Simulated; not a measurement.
Results of a calculation; reference values are marked as such.
Ga3+, configuration [Ar] 3d10. Level of theory: scalar-relativistic Kohn-Sham, PBE, spin-polarised, spherical densities, point nucleus (a radial shooting solver on a logarithmic mesh with Libxc functionals).

Unscreened Slater integrals over Kohn-Sham orbitals (hartree). They are taken over the spin-up orbitals.

F0(3d,3d): 1.1780
F2(3d,3d): 0.54483
F4(3d,3d): 0.33889
F0(3d,3p): 1.2462
F2(3d,3p): 0.58812
G1(3d,3p): 0.72429
G3(3d,3p): 0.44056
F0(3d,3s): 1.2679
G2(3d,3s): 0.54965
F0(3d,2p): 1.6446
F2(3d,2p): 0.33006
G1(3d,2p): 0.25194
G3(3d,2p): 0.14331
F0(3p,3p): 1.3321
F2(3p,3p): 0.66501
F0(3p,3s): 1.3559
G1(3p,3s): 0.89653
F0(3p,2p): 1.8121
F2(3p,2p): 0.36490
G0(3p,2p): 0.14039
G2(3p,2p): 0.14833
F0(3s,3s): 1.3820
F0(3s,2p): 1.8417
G1(3s,2p): 0.15127
F0(2p,2p): 4.7872
F2(2p,2p): 2.2604

Cost: the run behind this took 0.21 s of wall time on one thread (processor not recorded).
